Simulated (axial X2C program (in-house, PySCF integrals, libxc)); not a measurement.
# Ω levels of AcBr⁺ from open-shell CI on f0 s1 d(πδ)0

Calculated with an axial X2C code built on PySCF integrals: two-component X2C with atomic mean-field Coulomb and Gaunt terms, basis Ac dyall-v3z, Br dyall-v3z (cores contracted in-house). Orbitals come from Hartree–Fock averaged over the configuration Ac f0 s1 d(πδ)0; CI then distributes these electrons over the f, s, d(πδ) shells of Ac.

R = 2.757 Å (near the minimum of the configuration average).

Active spinors (ω > 0):

| shell | ω | ε (eV) | character |
| --- | --- | --- | --- |
| f | 1/2 | -0.66 | 44% Ac f, 41% Ac p, 8% Ac d |
| f | 3/2 | 1.64 | 94% Ac f, 5% Ac d |
| f | 5/2 | 1.68 | 96% Ac f |
| f | 7/2 | 1.87 | 100% Ac f |
| f | 5/2 | 1.88 | 100% Ac f |
| f | 1/2 | 3.36 | 74% Ac f, 11% Ac g, 6% Ac p |
| f | 3/2 | 3.66 | 97% Ac f |
| s | 1/2 | -7.74 | 76% Ac s, 17% Ac d, 5% Ac p |
| d(πδ) | 3/2 | -3.62 | 99% Ac d |
| d(πδ) | 5/2 | -3.49 | 99% Ac d |
| d(πδ) | 1/2 | -3.47 | 77% Ac d, 16% Ac p, 3% Ac f |
| d(πδ) | 3/2 | -3.21 | 81% Ac d, 9% Ac p, 4% Ac f |

Lowest levels of this model:

| Ω | energy (cm⁻¹) | g∥ | configuration |
| --- | --- | --- | --- |
| 1/2 | 0 | 2.00 | 100% s1 |
| 3/2 | 6260 | 2.02 | 100% d(πδ)1 |
| 5/2 | 7747 | 6.00 | 100% d(πδ)1 |
| 1/2 | 10017 | 0.14 | 100% d(πδ)1 |
| 3/2 | 11896 | 3.98 | 100% d(πδ)1 |

g∥ is the magnitude of 2⟨Lz + ge Sz⟩ for the +Ω component.

Task: From Ω and g∥ of the lowest level, whose 2⟨Lz + ge Sz⟩ is positive, find ⟨Sz⟩ and ⟨Lz⟩ (ge = 2.0023).

Result: Ω = ⟨Lz⟩ + ⟨Sz⟩ = 1/2 and ⟨Lz⟩ + ge⟨Sz⟩ = 1.000, so ⟨Sz⟩ = 0.50 and ⟨Lz⟩ = 0.00.

Occupations of the active spinors in the lowest level by ω, shell by shell in order of energy: -7/2: 0.00; -5/2: 0.00 0.00 0.00; -3/2: 0.00 0.00 0.00 0.00; -1/2: 0.00 0.00 0.00 0.00; 1/2: 0.00 0.00 1.00 0.00; 3/2: 0.00 0.00 0.00 0.00; 5/2: 0.00 0.00 0.00; 7/2: 0.00. The leading determinant has weight 1.00 among 4.

This point took 2.2 s on 1 thread of Intel(R) Xeon(R) 6975P-C (Granite Rapids), on a shared host.

There is no dynamic correlation: spin–orbit spacings and, for f shells, spacings inside one term are the most reliable numbers, splittings between terms come out too wide, and energies between configurations are not reliable, so the lowest level need not be the ground state of the molecule. At most 6 roots were kept for each Ω > 0 (twice that for Ω = 0) within 2.2 eV of the lowest, so higher up levels can be missing between those listed; levels with Ω > 0 are doubly degenerate and listed once, Ω = 0 levels singly. Some active spinors are only partly of the character that their shell is named for, so the shell names and counts are nominal. States that fill the shells left empty in the average are placed too high.
